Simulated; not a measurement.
Reactions of CH6AlNSi, SMILES `C=[N][AlH][SiH3]`.

Calculated with an electronic-structure code (gas phase, PBE0-D4/def2-TZVP geometries, no zero-point term in ΔE). CCSD(T)/CBS is the MP2 limit (def2-TZVPP, def2-QZVPP) plus CCSD(T) − MP2 in def2-TZVPP, frozen cores. This one scheme is used for every species. DFT in def2-TZVPP. Elements past krypton have def2 core potentials. For Sb outer-core shells are correlated without core-valence functions, which leaves a few kJ/mol of doubt a bond. Each species was taken in one conformer, which may not be the lowest.

| reaction | ωB97M-V (kcal/mol) | CCSD(T)/CBS(def2) (kcal/mol) |
| --- | --- | --- |
| `C=[N][AlH][SiH3]` + silanol → disiloxane + `C=[N][AlH2]` | -23.6 | -22.6 |
| `C=[N][AlH][SiH3]` + `C=C([SiH3])S` → `C=[N][AlH][SH]` + `C=C([SiH3])[SiH3]` | -36.0 | -35.3 |
| `C=[N][AlH][SiH3]` + `O[SiH](F)F` → `O[Si](F)(F)[SiH3]` + `C=[N][AlH2]` | 3.8 | 5.0 |
| `C=[N][AlH][SiH3]` + `CO[SiH2]F` → `F[SiH2]OC[SiH3]` + `C=[N][AlH2]` | 5.0 | 6.8 |
| `C=[N][AlH][SiH3]` + H₂S → `[SiH3][AlH][SH]` + `C=N` | -9.1 | -9.9 |
| `C=[N][AlH][SiH3]` + `[SiH3]S` → `[SiH3][AlH][S][SiH3]` + `C=N` | -10.8 | -11.9 |
| `C=[N][AlH][SiH3]` + `C=N[SiH2][SbH2]` → `C=N[SiH2][AlH][SiH3]` + `C=[N][SbH2]` | 35.1 | 33.9 |
| `C=[N][AlH][SiH3]` + `N[SiH](N)Cl` → `[NH2][AlH][SiH3]` + `C=N[SiH](N)Cl` | 0.6 | 0.2 |
| `C=[N][AlH][SiH3]` + `CC[SiH2]O[SiH3]` → `C[CH2][AlH][SiH3]` + `C=N[SiH2]O[SiH3]` | 10.4 | 10.4 |
| `C=[N][AlH][SiH3]` + `[CH3][Al]1[CH2][CH2]1` → `[SiH3][AlH][Al]1[CH2][CH2]1` + `C=NC` | 29.2 | 25.4 |

Largest T1 diagnostic: 0.017, for `[SiH3][AlH][Al]1[CH2][CH2]1`.

Wall times of runs on species here (3 to 15 atoms): PBE0-D4/def2-TZVPP single point (28 runs), 0.25 to 5.5 s each on 2 to 4 threads, plus one NVIDIA H100 GPU for one of the runs; PBE0-D4/def2-TZVP vibrational analysis (22 runs), 2.9 s to 3.7 min each on 2 to 4 threads, plus one NVIDIA H100 GPU for one of the runs. They ran on various AMD EPYC, Arm Neoverse and Intel Xeon processors (where recorded). Some hosts and some GPUs were shared with other jobs. The program was a development build.
